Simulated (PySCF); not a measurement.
Atomic charges by several schemes

C5H9FSi2.
SMILES with atom numbers: `[CH:1]#[C:2][C@@H:3]1[CH2:4][CH2:5][SiH2:6][Si@H:7]1[F:8]` (hydrogens: H9 on C1; H10 on C3; H11, H12 on C4; H13, H14 on C5; H15, H16 on Si6; H17 on Si7)

Cartesian coordinates in Å at the GFN2-xTB level; atoms count from 1:
```xyz
17
C5H9FSi2 angstrom
C      2.7418   -0.3169    0.9274
C      1.7752   -0.6172    0.2874
C      0.5933   -0.9472   -0.4718
C      0.2120    0.2203   -1.4008
C     -0.3228    1.4189   -0.6115
Si    -1.7606    0.8357    0.5133
Si    -0.8982   -1.2943    0.7044
F     -1.8041   -2.4180   -0.0477
H      3.6009   -0.0689    1.4753
H      0.8216   -1.8276   -1.0823
H      1.0852    0.5204   -1.9882
H     -0.5534   -0.1256   -2.1018
H      0.4859    1.8227    0.0020
H     -0.6162    2.2097   -1.3022
H     -3.0419    0.9589   -0.1960
H     -1.8397    1.6491    1.7302
H     -0.4859   -2.0082    1.9051
```

Density: PBE0/pcSseg-1 (PySCF); schemes: Mulliken, IAO, Hirshfeld and ESP-fitted. The structure is a single GFN2-xTB conformer in the gas phase; no vibrational or solvent corrections.

Task: What partial charge does each atom carry?

Result: In e:

| atom | environment | Mulliken | IAO | Hirshfeld | ESP-fitted |
| --- | --- | --- | --- | --- | --- |
| C1 | terminal alkyne carbon | -0.409 | -0.270 | -0.127 | -0.455 |
| C2 | alkyne carbon | +0.307 | -0.031 | -0.040 | -0.005 |
| C3 | sp3 carbon bound to silicon | -0.552 | -0.406 | -0.101 | -0.106 |
| C4 | ring CH2 carbon | -0.193 | -0.238 | -0.063 | -0.172 |
| C5 | sp3 carbon bound to silicon | -0.503 | -0.524 | -0.157 | -0.182 |
| Si6 | SiH2 silicon | +0.268 | +0.407 | +0.247 | +0.167 |
| Si7 | fluorine-bound silicon | +0.866 | +0.941 | +0.361 | +0.483 |
| F8 | silicon-bound fluorine | -0.428 | -0.541 | -0.215 | -0.308 |
| H9 | alkyne hydrogen | +0.037 | +0.200 | +0.088 | +0.306 |
| H10 | methine hydrogen | +0.179 | +0.177 | +0.057 | +0.126 |
| H11 | methylene hydrogen | +0.139 | +0.147 | +0.042 | +0.092 |
| H12 | methylene hydrogen | +0.136 | +0.133 | +0.042 | +0.085 |
| H13 | methylene hydrogen | +0.162 | +0.153 | +0.035 | +0.089 |
| H14 | methylene hydrogen | +0.151 | +0.153 | +0.043 | +0.079 |
| H15 | Si–H hydrogen | -0.033 | -0.091 | -0.068 | -0.046 |
| H16 | Si–H hydrogen | -0.046 | -0.096 | -0.074 | -0.073 |
| H17 | Si–H hydrogen | -0.080 | -0.115 | -0.070 | -0.078 |

Mean size of the charges over all atoms: IAO 0.272 e, Mulliken 0.264 e, ESP-fitted 0.168 e, Hirshfeld 0.108 e. Each set sums to the total charge, 0, to within 0.001 e. The ESP scheme is a least-squares fit of atom-centred charges to the potential on four shells outside the van der Waals surface, with the total charge fixed. The IAO scheme projects the occupied orbitals on a minimal set of polarised atomic orbitals and counts the electrons in each atom's part of it.

Lowest charge. The schemes don't all agree: Mulliken C3 (-0.552); IAO F8 (-0.541); Hirshfeld F8 (-0.215); ESP-fitted C1 (-0.455).

Highest charge. All schemes agree: Mulliken Si7 (+0.866); IAO Si7 (+0.941); Hirshfeld Si7 (+0.361); ESP-fitted Si7 (+0.483).

Task: Sum the charges by element, for elements with more than one atom.

Result: 
| element | atoms | Mulliken | IAO | Hirshfeld | ESP-fitted |
| --- | --- | --- | --- | --- | --- |
| C | 5 | -1.350 | -1.469 | -0.488 | -0.920 |
| Si | 2 | +1.134 | +1.348 | +0.608 | +0.649 |
| H | 9 | +0.644 | +0.663 | +0.095 | +0.579 |

Task: How many electrons does the ESP-fitted scheme count on C2?

Result: Z − q = 6 − (-0.005) = 6.005.

Cost: the PBE0/pcSseg-1 NMR shielding run behind this (17 atoms in its input) took 2.1 min (wall time) on one thread of Intel Xeon at 2.5 GHz, with a peak memory of 0.86 GiB. The host was shared with other jobs.
